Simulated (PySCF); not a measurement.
CH3BiBr2, SMILES [CH3][Bi]([Br])[Br].

Coordinates come from a PBE-D3(BJ)/def2-SVP optimisation. The structure was generated by enumeration; whether it is a known compound was not checked. The def2 effective core potentials stand for the cores of Bi; spin–orbit coupling is left out.

Two levels are set side by side: TDDFT-PBE/def2-SVPD (PySCF) and TDDFT-B3LYP/def2-SVPD (PySCF). Vertical, same geometry. The lowest singlet is HOMO→LUMO 98 % with PBE and HOMO→LUMO 98 % with the other functional; states are paired by order. Differences are taken from unrounded values.

```csv
quantity,TDDFT-PBE
lowest singlet excitation (eV),3.43
lowest triplet excitation (TDA) (eV),3.12
```

Q: These are the TDDFT-PBE values. What does TDDFT-B3LYP give? (An estimate is asked for; the answer gives what the named calculation found.)

A: 
| quantity | TDDFT-B3LYP | TDDFT-PBE minus TDDFT-B3LYP |
|---|---|---|
| lowest singlet excitation (eV) | 3.69 | -0.26 |
| lowest triplet excitation (TDA) (eV) | 3.31 | -0.19 |

A lower first singlet is the usual sign of a functional without exact exchange. Differences between two approximate levels are no errors against the true value.

Rough cost on one machine, each run with all the roots and properties that it gave: TDDFT-B3LYP against TDDFT-PBE about 5 times.
